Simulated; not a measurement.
Es XXXIX, configuration [Kr] 4d10 4f14 5p1 (not the ground configuration). Calculated with a radial shooting solver on a logarithmic mesh with Libxc functionals: scalar-relativistic Kohn-Sham, r2SCAN, spin-unpolarised, spherical densities, finite nucleus; meta-GGA in the generalised Kohn-Sham scheme; Fermi nuclear charge, rms radius 5.85 fm (estimated from 0.836 A^(1/3) + 0.57 fm).

Normalised radial functions P(r) = r R(r), r in bohr:

```
   r/bohr * 3p, o 4p, + 4f (the largest magnitude, 2.92, reaches the edge; | marks zero, & curves that meet)
 0.001429                             &
  0.00186                             &*
 0.002403                             +&
 0.003104                             +o*
 0.004042                             +o*
 0.005221                             + o*
 0.006744                             + o  *
 0.008781                             +   o  *
  0.01134                             +    o   *
  0.01477                             +     o     *
  0.01908                             +       o     *
  0.02465                             +       o       *
  0.03209                             +       o       *
  0.04146                             |+   o      *
  0.05355                             |&  *
  0.06973                     * o     |  +
  0.09007         *        o          |    +
   0.1164  *               o          |        +
   0.1515    *                     o  |            +
   0.1957            *                |        o       +
   0.2528                     *       |                 &
   0.3292                           * |               +  o
   0.4252                             *          +o
   0.5493                             *    o+
   0.7153                             *o+
   0.9239                             &
    1.193                             &
    1.554                             &
```

3p: eigenvalue -6792.2 eV, 1 radial node at r = 0.0588 bohr, <r> = 0.138 bohr, 90 % of the charge inside 0.206 bohr. 4p: eigenvalue -2597.8 eV, 2 radial nodes at r = 0.0549, 0.162 bohr, <r> = 0.304 bohr, 90 % of the charge inside 0.437 bohr. 4f: eigenvalue -1752.2 eV, 0 radial nodes, <r> = 0.297 bohr, 90 % of the charge inside 0.450 bohr.

Time and hardware: the run behind this took 0.14 s (wall time) on one thread (processor not recorded).
